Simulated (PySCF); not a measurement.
Molecule: `[O-][N+](=O)C1=CC=CS1`, C4H3NO2S.

Bonds (- single, = double, # triple, : aromatic): O1=N2 1.215 Å, N2-O3 1.211 Å, N2-C4 1.436 Å, C4:C5 1.372 Å, C5:C6 1.416 Å, C6:C7 1.376 Å, C7:S8 1.712 Å, S8:C4 1.720 Å. C5 carries H9; C6 carries H10; C7 carries H11. Formal charges: N2 +1, O3 -1.

Geometry PBE0-D3(BJ)/def2-SVP throughout; GIAO in PySCF 2.14.0 with density-fitted response routines, gas phase, one conformer, non-relativistic; equivalent atoms averaged; functional PBE0.

For orientation, cc-pVTZ gives these shifts δ (against H2O, NH3, TMS, CS2 at the same level): O1/O3 597.2, N2 382.2, C4 161.5, C7 139.1, C6 129.9, S8 221.2, H9 8.00, H11 7.48, H10 7.05 ppm.

A run gave: O1/O3 563.6, N2 360.2, C4 157.3, C7 135.3, C6 123.2, S8 213.5, H9 8.12, H11 7.56, H10 7.11 ppm (shifts δ (against H2O, NH3, TMS, CS2 at the same level)).

Task: Which basis set was used in that run?
A. cc-pVDZ
B. def2-SVP
C. IGLO-III
D. aug-cc-pVDZ
E. def2-TZVP

Result: D. O1/O3 tells them apart best: aug-cc-pVDZ gives 563.6, def2-SVP gives 583.1, IGLO-III gives 607.8, cc-pVDZ gives 582.2, def2-TZVP gives 600.5 ppm.

Run times: 6 timed runs behind this (inputs of 11 atoms) took 12 to 47 s of wall time each (median 33 s), on one thread of Arm Neoverse V1. Of these: PBE0/def2-SVP NMR shielding, 12 s; PBE0/IGLO-III NMR shielding, 47 s. This isn't a like-for-like benchmark. The hosts were shared with other jobs, which can slow a run.
